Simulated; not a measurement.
A set of 12 reactions (redistribution), with CCSD(T)/CBS values in kJ/mol:

```json
{"reaction": "`O[SiH](Cl)[SiH2]Cl` + `O[SiH2][SiH](O)F` → `O[SiH2][SiH2]Cl` + `O[Si@H](Cl)[Si@@H](O)F`", "ΔE": "0.4"}
{"reaction": "`NB(O[SiH3])O[SiH3]` + `CB(C)S` → `NB(S)O[SiH3]` + `CB(C)O[SiH3]`", "ΔE": "20.0"}
{"reaction": "`O[SiH](Cl)[SiH2]Cl` + `F[SiH](Cl)[S][GeH3]` → `Cl[SiH2][S][GeH3]` + `O[Si@H](Cl)[Si@H](F)Cl`", "ΔE": "16.0"}
{"reaction": "`[CH3][Ti-]1([Cl])([Cl])[O]C=CC=[O+]1` + `O[SiH2]S[SiH2]F` → `[CH3][Ti-]1([F])([Cl])[O]C=CC=[O+]1` + `O[SiH2]S[SiH2]Cl`", "ΔE": "20.7"}
{"reaction": "`NB(O[SiH3])O[SiH3]` + `C=C[SiH](F)Br` → `NB(Br)O[SiH3]` + `C=C[SiH](F)O[SiH3]`", "ΔE": "6.3"}
{"reaction": "`NB(O[SiH3])O[SiH3]` + `[NH2][Zn][OH]` → `NB(O)O[SiH3]` + `[NH2][Zn][O][SiH3]`", "ΔE": "-15.0"}
{"reaction": "`[OH][Zr]([F])([Cl])[Cl]` + `C#[C][Zr]([Cl])([Cl])[C]#C` → `C#[C][Zr]([OH])([F])[Cl]` + `C#[C][Zr]([Cl])([Cl])[Cl]`", "ΔE": "-3.4"}
{"reaction": "`[OH][Zr]([F])([Cl])[Cl]` + `N[SiH2]C[SeH]` → `[OH][Zr]([F])([Cl])[SeH]` + `N[SiH2]CCl`", "ΔE": "86.8"}
{"reaction": "`O[SiH](Cl)[SiH2]Cl` + `F[SiH2]P` → `O[SiH](F)[SiH2]Cl` + `P[SiH2]Cl`", "ΔE": "-7.0"}
{"reaction": "`O[SiH](Cl)[SiH2]Cl` + `[OH][SnH2][OH]` → `O[SiH2][SiH](O)Cl` + `[OH][SnH2][Cl]`", "ΔE": "-54.2"}
{"reaction": "`[OH][Zr]([F])([Cl])[Cl]` + `CS[SiH](N)Cl` → `[F][Zr]([Cl])([Cl])[Cl]` + `CS[SiH](N)O`", "ΔE": "-18.2"}
{"reaction": "`[OH][Zr]([F])([Cl])[Cl]` + `[NH2][In]([Cl])[Cl]` → `[NH2][Zr]([OH])([Cl])[Cl]` + `[F][In]([Cl])[Cl]`", "ΔE": "73.9"}
```

Program: an electronic-structure code. Geometries: PBE0-D4/def2-TZVP. ΔE: electronic, gas phase. CCSD(T)/CBS adds triple-zeta CCSD(T) − MP2 to the extrapolated MP2 energy (def2 sets, frozen cores). Functionals use def2-TZVPP. B3LYP here is the variant with VWN-RPA as its local correlation; programs differ in this. def2 core potentials past Kr. For Br, Ge, In, Se, Sn, Ti, Zr outer-core shells are correlated without core-valence functions, which leaves a few kJ/mol of doubt a bond. Scalar relativity is left out up to krypton. Each species was taken in one conformer, which may not be the lowest.

Give the mean, mean absolute and largest difference (level minus CCSD(T)/CBS, kJ/mol) for: PBE0-D4, B3LYP-D4, ωB97X-V, ωB97M-V, B2PLYP, HF/def2-TZVPP, MP2/def2-TZVPP, CCSD/def2-TZVPP, CCSD(T)/def2-TZVPP, MP2/def2-QZVPP, SCS-MP2/def2-QZVPP, HF/CBS(def2), MP2/CBS(def2), CCSD/CBS(def2). (Best estimate.)

The calculation gave: 
| level | mean | mean absolute | largest |
| --- | --- | --- | --- |
| PBE0-D4 | -0.6 | 2.4 | -13.5 |
| B3LYP-D4 | -0.9 | 2.3 | -9.9 |
| ωB97X-V | -0.6 | 2.9 | -16.2 |
| ωB97M-V | -0.4 | 2.4 | -12.8 |
| B2PLYP | -0.8 | 1.3 | -3.7 |
| HF/def2-TZVPP | -3.1 | 5.2 | -19.3 |
| MP2/def2-TZVPP | 0.7 | 1.6 | 3.8 |
| CCSD/def2-TZVPP | -0.9 | 1.9 | -5.5 |
| CCSD(T)/def2-TZVPP | -0.4 | 1.2 | -3.2 |
| MP2/def2-QZVPP | 1.0 | 1.5 | 5.8 |
| SCS-MP2/def2-QZVPP | 0.1 | 1.4 | 3.7 |
| HF/CBS(def2) | -3.2 | 5.2 | -19.4 |
| MP2/CBS(def2) | 1.2 | 1.6 | 6.5 |
| CCSD/CBS(def2) | -0.4 | 0.9 | -3.0 |

The largest T1 diagnostic in the set is 0.023, for `[CH3][Ti-]1([Cl])([Cl])[O]C=CC=[O+]1` (customary mark 0.02).

CCSD(T)/CBS is a level of theory with its own doubt, and the functionals carry their triple-zeta basis error, so these figures describe this set and don't rank the functionals.

Wall-clock times of runs on species here (4 to 15 atoms): PBE0-D4/def2-TZVPP single point (40 runs), 0.95 to 8 s each on 2 to 5 threads, plus one NVIDIA H100 GPU for 3 of the runs; wB97X-V/def2-TZVPP single point (40 runs), 2.6 to 22 s each on 2 to 5 threads, plus one NVIDIA H100 GPU for 3 of the runs; B97M-V/def2-TZVPP single point (34 runs), 2.4 to 18 s each on 2 to 5 threads, plus one NVIDIA H100 GPU for 3 of the runs; MP2/def2-QZVPP single point (38 runs), 2.4 to 50 s each on 2 to 5 threads, plus one NVIDIA H100 GPU for 8 of the runs; PBE0-D4/def2-TZVP relaxation (40 runs), 6.5 s to 5 min each on 2 to 5 threads, plus one NVIDIA H100 GPU for 8 of the runs; PBE0-D4/def2-TZVP vibrational analysis (34 runs), 29 s to 5.7 min each on 2 to 5 threads, plus one NVIDIA H100 GPU for 6 of the runs. They ran on various AMD EPYC, Arm Neoverse and Intel Xeon processors (where recorded). Some hosts and some GPUs were shared with other jobs. The program was a development build.
